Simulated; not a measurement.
`CC[O][InH2]`, charge 0, multiplicity 1.

(1) Give a relaxed structure at PBE0-D4/def2-TZVP (the Gaussian-basis code of the program). (Best estimate.)

Results:

(1) The program gave:
```xyz
11

C    -1.134    0.212    0.631
C    -0.034   -0.810    0.822
O     1.023   -0.732   -0.089
In    1.386    0.545   -1.565
H    -1.593    0.122   -0.359
H    -1.921    0.071    1.378
H    -0.754    1.233    0.736
H     0.371   -0.711    1.840
H    -0.471   -1.818    0.762
H     2.850    0.073   -2.304
H     0.277    1.815   -1.852
```
Point group Cs.
This is one stationary point; other conformers may exist.

Wall-clock times of runs on this molecule (11 atoms): PBE0-D4/def2-TZVP relaxation, 29 s; PBE0-D4/def2-TZVP vibrational analysis, 5.3 min. They ran on 2 threads (processor not recorded). The program was a development build.
